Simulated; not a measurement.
V V, configuration [Ar] 4f1 (not the ground configuration).

Calculated with a radial shooting solver on a logarithmic mesh with Libxc functionals: non-relativistic Kohn-Sham, BLYP, spin-polarised, spherical densities, point nucleus; open shells are filled with parallel spins first.

Energy parts (eV):
total: -25543.559
kinetic: 25525.025
electron-nucleus: -59261.743
Hartree: 9363.831
exchange-correlation: -1170.672

Orbitals (lengths in bohr, moments of r in powers of bohr):
orbital  occ.  eigenvalue (eV)     <r^2>      <r>
1s up       1        -5398.511  0.006033  0.06705
1s down     1        -5398.513  0.006033  0.06705
2s up       1        -668.3865    0.1142   0.3109
2s down     1        -668.3882    0.1142   0.3109
2p up       3        -575.2718   0.09308   0.2750
2p down     3        -575.2741   0.09308   0.2750
3s up       1        -134.0879    0.9547   0.9131
3s down     1        -134.0315    0.9540   0.9127
3p up       3        -107.9759     1.042   0.9466
3p down     3        -107.9131     1.041   0.9462
4f up       1         -19.3546     12.33    3.309

The highest occupied level is 4f up at -19.355 eV. The density falls to 0.001 e/bohr^3 at r = 4.16 bohr. The electron density at the nucleus is 8192 e/bohr^3. Summed over all electrons, <r^2> = 21.28 bohr^2, which gives a Langevin (diamagnetic) susceptibility term of -16.9 x 10^-6 cm^3/mol. The spin density at the nucleus is -0.05293 e/bohr^3 (1s 0.00093, 2s -0.00061, 3s -0.05326), a Fermi contact field of -2.78 T. Spin moment in Bohr magnetons: 1.

Timing: the calculation behind this took 0.13 s on one thread (processor not recorded).
